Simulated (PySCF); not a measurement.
Geometry (Å), X unknown:
```csv
atom,x,y,z
X1,0.02,-0.01,-0.82
N2,0.02,-0.01,1.09
C3,0.00,0.00,2.31
O4,-0.01,0.01,3.46
F5,0.01,-0.02,-2.64
F6,1.85,-0.01,-0.87
F7,-1.80,-0.01,-0.86
F8,0.02,1.81,-0.85
F9,0.02,-1.84,-0.84
```

Total charge 0, multiplicity 1, PBE0-D3(BJ)/def2-SVP geometry.

GIAO shieldings of the other atoms, PBE0, x2c-TZVPall-2c with free s on X and pcSseg-1 elsewhere, two-component X2C with screened spin–orbit coupling, gas phase (PySCF).

| atoms | spin-free (ppm) | with spin–orbit (ppm) |
| --- | --- | --- |
| F5 | -142.1 | -137.6 |
| F6/F7/F8/F9 | -137.7 | -133.0 |
| O4 | 119.0 | 118.7 |
| N2 | 64.5 | 58.0 |
| C3 | 53.6 | 52.8 |

The difference holds spin–orbit coupling and the nuclei's own spin-dependent field terms, which count from fluorine on.

Question: What is X, and roughly what is its own shielding with spin–orbit coupling?

Answer: X is molybdenum (Mo); σ = 128 ppm at X1. The compound is Mo(NCO)F5 (O=C=[N][Mo]([F])([F])([F])([F])[F], CF₅MoNO).

Run times: of two timed runs behind this (inputs of 9 atoms), the shorter needed 69 s of wall time and the longer 4.4 min, on one thread of Arm Neoverse V2. The hosts were shared with other jobs.
